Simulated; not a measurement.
No15+, configuration [Hg] 5f7 (the NIST ground configuration). All-electron calculation, scalar-relativistic Kohn-Sham, LDA (Slater exchange, Perdew-Wang correlation), spin-polarised, spherical densities, finite nucleus; open shells are filled with parallel spins first (spin-orbit coupling, left out, can overturn this in heavy ions); Fermi nuclear charge, rms radius 5.9 fm (estimated from 0.836 A^(1/3) + 0.57 fm). Program: a radial shooting solver on a logarithmic mesh with Libxc functionals.

X-ray form factor f0, the Fourier transform of the density (f0(0) = 87):

sin(theta)/lambda (1/angstrom)  f0 (electrons)
0.05                                    86.634
0.1                                     85.557
0.15                                    83.826
0.2                                     81.531
0.25                                    78.785
0.3                                     75.712
0.4                                     69.068
0.5                                     62.445
0.6                                     56.397
0.8                                     46.759
1                                       39.942
1.25                                    33.713
1.5                                     28.723
2                                       20.972

Run time: the calculation behind this took 0.35 s (wall time) on one thread (processor not recorded).
